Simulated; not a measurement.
Results at the PBE0-D4/def2-TZVP geometry: HOMO–LUMO gap (ωB97M-V/def2-TZVPP) 9.64 eV; LUMO energy (PBE/def2-TZVPP) -2.05 eV; size of the dipole moment (ωB97M-V/def2-TZVPP) 2.48 D.

Each molecule was computed in one conformer, which needn't be the lowest.

Which molecule gave them?
A. `C=C/N=C/S`
B. `C=C=NCS`
C. `C#[C][Al]([NH2])[F]`
D. `C[Si](C)(F)[AlH2]`

A. The others give `C=C=NCS`: 10.86, -1.42, 1.09; `C[Si](C)(F)[AlH2]`: 8.64, -2.84, 1.70; `C#[C][Al]([NH2])[F]`: 11.27, -1.56, 2.18.

Wall times of runs on species here: PBE0-D4/def2-TZVP vibrational analysis (3 runs), 91 s to 2.8 min each. They ran on 2 to 4 threads of Arm Neoverse V2 (where recorded). Some shared hosts; development build.
